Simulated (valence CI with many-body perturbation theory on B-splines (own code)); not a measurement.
The numbers below are computed, except where a source is named.
Hyperfine factors and g values of Ds LXI

Level of theory: relativistic CI+MBPT: four valence electrons over a frozen Dirac-Fock core [Kr] 4d10, a basis of 7 s, 7 p, 7 d, 7 f, 4 g, 2 h functions for each j, with the one-electron correlation potential Σ1 (screened to all orders), the two-electron term Σ2, the three-electron term Σ3, Breit, model QED; selected single and double excitations, second order for the rest, scaled by the run's own slope (own B-spline code, finite nucleus).

No measured spectrum was set against this ion. As an estimate, large intervals hold to a few tenths of a per cent, small ones and those within an open d or f shell to about a per cent. The list stops below the first excitations out of the core. The start configuration was taken from a lighter ion of the sequence.

A/g_I is the dipole constant over the nuclear g factor μ/I (μ in nuclear magnetons, uniformly magnetised nucleus), B/Q the quadrupole constant per barn. Both hold the static response of the core; the bare values leave it out. Large factors of s and p1/2 electrons are usually good to 5 to 10 %; those of open d and f shells near neutrality can be off by tens of per cent, and small factors of p3/2, d and f electrons come from cancelling terms and can be off by a factor of two or in sign, in half-filled shells by more. B is blank for J = 1/2, where it vanishes, and for nearly pure S terms. Energies count from the lowest level. Levels with J = 0 are left out.

Levels are named by their leading jj configuration (3d3/2^4 stands for four electrons in 3d with j = 3/2), which in mixed levels can hold well under half, so a name can repeat and another be missing. Letters in brackets count levels of one name in rising energy.

```
                    Level  E (cm⁻¹)      g  A/g_I (MHz)  A/g_I bare  B/Q (MHz/b)  B/Q bare
            (4f5/2^4) J=4         0  0.794        27700       27100       -22600    -20500
            (4f5/2^4) J=2     57531  0.848        26700       26700        18500     16700
  (4f5/2^3 4f7/2) J=5 [a]    282630  0.947        21100       21400       -15700    -14300
  (4f5/2^3 4f7/2) J=4 [a]    314570  0.939        22300       22700       -20200    -18100
  (4f5/2^3 4f7/2) J=1 [a]    330170  0.280        52300       49300         4210      3720
  (4f5/2^3 4f7/2) J=6 [a]    336230  0.958        21100       21500          210      26.7
      (4f5/2^3 4f7/2) J=7    342690  0.973        20700       21200        15800     13800
  (4f5/2^3 4f7/2) J=3 [a]    345750  0.933        22700       23100       -20000    -17900
      (4f5/2^3 4f7/2) J=8    347030  0.984        20300       21000        31800     27900
  (4f5/2^3 4f7/2) J=2 [a]    350020  0.785        28800       28300        -8750     -7650
  (4f5/2^3 4f7/2) J=3 [b]    358210  1.071        15800       16800        22800     20400
  (4f5/2^3 4f7/2) J=2 [b]    373560  1.265         8160       10400        -9270     -8740
  (4f5/2^3 4f7/2) J=5 [b]    395140  1.034        17800       18700         5160      4060
  (4f5/2^3 4f7/2) J=4 [b]    430200  1.095        15200       16400        28500     25200
  (4f5/2^3 4f7/2) J=1 [b]    458580  1.490        -4550       -1710         7530      6630
  (4f5/2^3 4f7/2) J=6 [b]    488120  1.031        18300       19200        32800     28900
  (4f5/2^3 4f7/2) J=4 [c]    488530  1.057        17000       18000        10000      8770
  (4f5/2^3 4f7/2) J=5 [c]    522530  1.072        16900       18100        51700     46200
  (4f5/2^3 4f7/2) J=3 [c]    522680  1.114        14100       15400         5360      4560
  (4f5/2^3 4f7/2) J=2 [c]    524480  1.215         8890       10500        23800     21300
(4f5/2^2 4f7/2^2) J=6 [a]    595700  1.021        17600       18200        -8770     -8000
(4f5/2^2 4f7/2^2) J=7 [a]    626680  1.041        17300       18100         3160      2560
(4f5/2^2 4f7/2^2) J=8 [a]    638670  1.051        17200       18100        16000     13700
(4f5/2^2 4f7/2^2) J=4 [a]    646540  0.992        19900       20600       -19700    -17400
(4f5/2^2 4f7/2^2) J=5 [a]    647810  1.077        15200       16100        -7980     -7440
(4f5/2^2 4f7/2^2) J=2 [a]    656250  0.978        20100       20600         3400      2850
(4f5/2^2 4f7/2^2) J=3 [a]    660540  0.961        20700       21100       -14900    -13300
(4f5/2^2 4f7/2^2) J=1 [a]    672160  1.001        19700       20400        -2680     -2480
(4f5/2^2 4f7/2^2) J=2 [b]    674730  1.322         3880        6020         2920      2590
    (4f5/2^2 4f7/2^2) J=9    674920  1.027        18000       18800        45100     40100
(4f5/2^2 4f7/2^2) J=8 [b]    681500  1.007        18800       19400        24000     21600
(4f5/2^2 4f7/2^2) J=4 [b]    686220  1.201         9500       11000         6050      4910
(4f5/2^2 4f7/2^2) J=6 [b]    696730  1.022        18200       19000          182       139
(4f5/2^2 4f7/2^2) J=5 [b]    697640  1.025        18600       19500        -5990     -5340
(4f5/2^2 4f7/2^2) J=2 [c]    699180  0.720        32700       32100         1650      1780
(4f5/2^2 4f7/2^2) J=4 [c]    701200  1.088        13900       14800        17600     15800
(4f5/2^2 4f7/2^2) J=3 [b]    708370  1.153        11300       12600        11400     10200
(4f5/2^2 4f7/2^2) J=7 [b]    708780  1.028        18400       19200        14600     13000
```

The run behind this took 2.1 min of wall time on one thread of Intel Xeon at 2.3 GHz. The host was shared with other jobs, which can slow a run.
